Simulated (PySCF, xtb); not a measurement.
CH6O2Si3, SMILES O=C1O[SiH2][Si@H]1[SiH3].

xtb with GFN2-xTB at its own geometry gives an orbital gap of 3.03 eV and a dipole moment of 4.94 D.

Geometry: B3LYP-D3(BJ)/def2-SVP. The structure was generated by enumeration; whether it is a known compound was not checked.

What does PBE/def2-TZVP (PySCF) give? (An estimate is asked for; the answer gives what the named calculation found.)

gap 4.05 eV (levels -6.19 and -2.15 eV), dipole 3.70 D.
